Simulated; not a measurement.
Program: an electronic-structure code. Geometries: PBE0-D4/def2-TZVP. ΔE: electronic, gas phase. CBS: MP2 limit from def2 TZ/QZ plus the TZ coupled-cluster correction, frozen cores. DFT in def2-TZVPP. B3LYP here is the variant with VWN-RPA as its local correlation; programs differ in this. def2 core potentials past Kr. For Br, Sn outer-core shells are correlated without core-valence functions, which leaves a few kJ/mol of doubt a bond. Scalar relativity is left out up to krypton. One conformer a species, not always the lowest.

Reaction (redistribution): `C=[C](Br)[AlH][CH3]` + `[BH2][SnH2][OH]` → `[CH3][AlH][SnH2][OH]` + `BC(=C)Br`

```csv
level,ΔE (kJ/mol),difference from CCSD(T)/CBS
PBE-D4,-75.9,-9.3
r2SCAN-D4,-71.1,-4.5
PBE0-D4,-74.5,-7.9
B3LYP-D4,-72.3,-5.7
ωB97X-V,-66.4,0.2
B2PLYP,-70.1,-3.5
PBE,-76.8,-10.2
r2SCAN,-71.3,-4.7
PBE0,-75.3,-8.7
B3LYP,-73.6,-7.0
HF/def2-TZVPP,-68.4,-1.8
MP2/def2-TZVPP,-65.2,1.4
SCS-MP2/def2-TZVPP,-64.3,2.3
CCSD(T)/def2-TZVPP,-63.6,3.0
HF/def2-QZVPP,-67.7,-1.1
CCSD/CBS(def2),-66.5,0.1
CCSD(T)/CBS,-66.6,0
```

Largest T1 diagnostic among the species: 0.014.

In def2-TZVPP, CCSD(T) changes the Hartree–Fock value by +4.8 kJ/mol (the triples alone add −0.1 kJ/mol) and MP2 changes it by +3.2 kJ/mol.

CCSD(T)/CBS has its own doubt, a few kJ/mol and more with outer-core shells, so smaller differences from it don't rank the levels.

Wall-clock times of runs on species here (8 to 11 atoms): PBE-D4/def2-TZVPP single point (4 runs), 2 to 3.5 s each; B3LYP-D4/def2-TZVPP single point (4 runs), 2.9 to 6.5 s each; MP2/def2-QZVPP single point (4 runs), 12 to 33 s each; CCSD(T)/def2-TZVPP single point (4 runs), 57 s to 4.6 min each. They ran on 2 to 4 threads of Arm Neoverse V1 or Arm Neoverse V2. The hosts were shared with other jobs. The program was a development build.
